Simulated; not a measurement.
All-electron atom: Ba11+ in [Kr] 4d9 (the NIST ground configuration).

Calculated with a radial shooting solver on a logarithmic mesh with Libxc functionals: scalar-relativistic Kohn-Sham, OLYP, spin-polarised, spherical densities, point nucleus; open shells are filled with parallel spins first (spin-orbit coupling, left out, can overturn this in heavy ions).

Energy parts (eV):
part                      energy
total                 -220523.97
kinetic                232852.41
electron-nucleus      -525497.42
Hartree                 77423.91
exchange-correlation    -5302.87

Orbitals (lengths in bohr, moments of r in powers of bohr; <r^-3> diverges for s and p1/2):
orbital  occ.  eigenvalue (eV)  <r^-3>  <1/r>
1s up       1        -37441.04       -  60.69
1s down     1        -37441.03       -  60.69
2s up       1        -6075.429       -  13.96
2s down     1        -6074.945       -  13.96
2p up       3        -5467.640    7027  13.28
2p down     3        -5467.263    7028  13.28
3s up       1        -1423.447       -  5.051
3s down     1        -1423.188       -  5.051
3p up       3        -1228.581    1387  4.793
3p down     3        -1228.287    1387  4.793
3d up       5        -946.3243   191.1  4.546
3d down     5        -945.8886   191.1  4.546
4s up       1        -416.2363       -  2.114
4s down     1        -414.8755       -  2.114
4p up       3        -352.2810   302.1  1.961
4p down     3        -350.9295   301.9  1.960
4d up       5        -258.6967   35.14  1.731
4d down     4        -257.3725   35.09  1.730

The highest occupied level is 4d down at -257.37 eV. Spin moment in Bohr magnetons: 1. Summed over all electrons, <r^2> = 12.04 bohr^2, which gives a Langevin (diamagnetic) susceptibility term of -9.53 x 10^-6 cm^3/mol.

Time and hardware: the calculation behind this took 0.22 s on one thread (processor not recorded).
